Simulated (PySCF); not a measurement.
# Why did this PySCF run fail?

```python
from pyscf import gto, scf, mp

mol = gto.M(
    atom='Te 0 0 0; Br 0 0 2.408',
    basis='sto-3g',
    charge=1,
    spin=3,
    symmetry=True,
    verbose=4,
)
mf = scf.UHF(mol)
mf.kernel()
mp.MP2(mf).kernel()
mf.dip_moment()
print('orbital energies (hartree):', [e[max(0, n-3):n+3].round(4) for e, n in zip(mf.mo_energy, mol.nelec)])
```

```bash
$ python input.py
```

The log, shortened:

```
Traceback (most recent call last):
  File "input.py", line 3, in <module>
    mol = gto.M(
          ^^^^^^
  File "pyscf/gto/mole.py", line 119, in M
    mol.build(*args, **kwargs)
  File "pyscf/gto/mole.py", line 2604, in build
    self.nelec
  File "pyscf/gto/mole.py", line 2392, in nelec
    raise RuntimeError('Electron number %d and spin %d are not consistent\n'
RuntimeError: Electron number 86 and spin 3 are not consistent
Note mol.spin = 2S = Nalpha - Nbeta, not 2S+1
```

Problem. Which setting is at fault, why, and what does a mended input give?

Solution. The spin (2S) (3): the number of electrons and the number of unpaired electrons must both be even or both be odd. With this edit
```diff
-     spin=3,
+     spin=2,
```
the run finishes: E(SCF) = -9091.597818 Eh, 10 cycles, E(MP2) − E(SCF) = -0.02204 Eh, ⟨S²⟩ = 2.018.

No relativity is included for the heavy element. The basis is very small, so the numbers show the basis as much as the system. The bond length is a typed value, not an optimised one. The dipole of an ion depends on the origin. No search for the lowest solution was made.
